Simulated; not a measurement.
Reactions of `C[SiH](O)[SiH3]`.

Isolated molecules relaxed with PBE0-D4/def2-TZVP; ΔE leaves out vibrations. CBS: MP2 limit from def2 TZ/QZ plus the TZ coupled-cluster correction, frozen cores. This one scheme is used for every species. DFT in def2-TZVPP. Each species was taken in one conformer, which may not be the lowest.

```csv
reaction,B2PLYP (kJ/mol),ωB97M-V (kJ/mol),CCSD(T)/CBS(def2) (kJ/mol)
`C[SiH](O)[SiH3]` + H–F → `C[SiH](F)[SiH3]` + H₂O,-48,-47,-45
`C[SiH](O)[SiH3]` + `OCO` → `OCO[SiH3]` + `C[SiH2]O`,-86,-83,-80
`C[SiH](O)[SiH3]` + `O[SiH2]O` → `C[SiH](O)O[SiH2]O` + SiH₄,-147,-150,-145
`C[SiH](O)[SiH3]` + `BNC=C` → `BN([SiH3])C=C` + `C[SiH2]O`,-36,-39,-39
`C[SiH](O)[SiH3]` + `[CH3][Al]([OH])[OH]` → `[CH3][Al]([OH])[O][SiH3]` + `C[SiH2]O`,-123,-120,-117
`C[SiH](O)[SiH3]` + NH₃ → `C[SiH](N)O` + SiH₄,-80,-81,-75
`C[SiH](O)[SiH3]` + `OB(S)Cl` → `CSB(O)Cl` + `O[SiH2][SiH3]`,53,56,54
`C[SiH](O)[SiH3]` + H₂ → `O[SiH2][SiH3]` + CH₄,-27,-20,-20
`C[SiH](O)[SiH3]` + `[OH][AlH2]` → `O[SiH]([SiH3])[O][AlH2]` + CH₄,-137,-131,-133
`C[SiH](O)[SiH3]` + HCl → `C[SiH](O)Cl` + SiH₄,-129,-131,-124
```

Largest T1 diagnostic: 0.013, for `BNC=C`.

Wall-clock times of runs on species here: PBE0-D4/def2-TZVP vibrational analysis (22 runs), 0.15 s to 3.4 min each. They ran on 2 to 4 threads of various AMD EPYC, Arm Neoverse and Intel Xeon processors (where recorded), plus one NVIDIA H100 GPU for one of the runs. Some shared hosts and GPUs; development build.
